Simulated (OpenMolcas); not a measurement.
## Yb V: effect of the basis set

```json
{
  "Program": "OpenMolcas 26.06",
  "Method": "CASSCF",
  "Active space": "12 electrons in 7 orbitals (4f)",
  "State averaging": "2S+1 = 3 even, 21 roots; 2S+1 = 1 even, 28 roots (27 in the spin-orbit step)",
  "Spin-orbit coupling": "RASSI with atomic mean-field integrals over the reference wave functions, term energies averaged over their components"
}
```

A. ANO-RCC-VDZ [7s6p4d2f], DKH2, point nucleus; cost about 9 core-seconds
B. ANO-RCC-VTZP [8s7p5d3f2g1h], X2C, point nucleus; cost about 50 core-seconds
C. ANO-R3 [9s8p5d5f3g2h], X2C, finite nucleus; cost of the order of 29 core-seconds

Energies in cm⁻¹ above 4f¹² ³H₆, the measured ground level; measured values from the list in Tchang-Brillet, Wyart, Meftah and Ait Mammar, Atoms 6, 52 (2018).

```csv
Level,A,B,C,Measured
4f¹² ³H₆,0.0,0.0,0.0,0.0
4f¹² ³F₄ [55 %],7210,7311,7291,
4f¹² ³H₅,10085,9629,9692,9580
4f¹² ³H₄ [56 %],15628,15130,15198,14405
4f¹² ³F₃,18628,18239,18291,16372
4f¹² ³F₂,19792,19560,19589,16877
4f¹² ¹G₄ [55 %],25721,24934,25036,
4f¹² ¹D₂ [53 %],37740,37621,37625,
4f¹² ¹I₆,45326,45226,45222,39038
4f¹² ³P₁,49952,49811,49820,41081
4f¹² ³P₂ [68 %],51258,50886,50925,43120
4f¹² ³P₀,51574,51363,51381,39792
```

Deviations, from unrounded energies. A percentage is the sum of absolute deviations over the sum of measured energies, with the sign that they share, or ± where signs differ.

```tsv
Against measurement	Levels	A	B	C
mean absolute deviation (cm-1)	8	5200	4900	5000
fine structure of the ground term (%)	2	+7.2	+3.2	+3.8
other terms of the ground configuration (%)	6	+20.5	+19.8	+19.8
```

B, C lie about equally close to measurement and A furthest from it. The largest miss of B in the table is 4f¹² ³P₀, by +12000 cm-1. The ranking rests on the paired levels alone, and a cruder setting can come out closer through cancelling errors.

Among A to C the level of the table that moves most is 4f¹² ¹G₄ [55 %], by 790 cm-1 (lowest in B, highest in A).

Notes on single computed levels and their measured partners. Energies are in cm⁻¹, with the miss, computed minus measured, in parentheses; the term weight is the lowest over the columns.

```csv
Level,Measured,A,B,C,Term weight %,Paired by,Pair
4f¹² ³P₁,41081,49952 (+8871),49811 (+8730),49820 (+8739),100,name (listed term from a fit),firm
4f¹² ³P₀,39792,51574 (+11782),51363 (+11571),51381 (+11589),100,name (listed term from a fit),firm
```

"Name" means that the configuration has one term of that name, and list and calculation one level of it with that J. These measured values were read from a digital text, not a scan. As paired, the computed order differs from the listed one for the levels of 4f¹² ³P. The spin-orbit step lacks a higher ¹S term of 4f¹², which would mix with 4f¹² ³P₀ and lower it. The pairing is firm, so the calculation misses by these amounts.

Some high roots are left out of the spin-orbit mixing, which shifts the levels that they would mix with. Without dynamic correlation the higher terms of the ground configuration tend to stand too high (concerns A). The basis is small and was not contracted for so high a charge (concerns A). Computed and measured levels are paired by configuration, term and J, however far they differ. A level stays unpaired where the measured list used here lacks it, where its name finds no single partner or where under 55 % of it is one term. A level without a partner can miss by more than the paired ones, and the real levels can be mixed otherwise than the computed ones. Levels of configurations outside the active space are missing.

The term weight is that of the spin-free term in the level, not the purity of its configuration. A share in square brackets marks a mixed level and gives the weight of the term that names it, the lowest over the columns.

Hardware used for the timed runs behind this: one thread of various AMD EPYC, Arm Neoverse and Intel Xeon processors. The hosts were shared with other jobs.
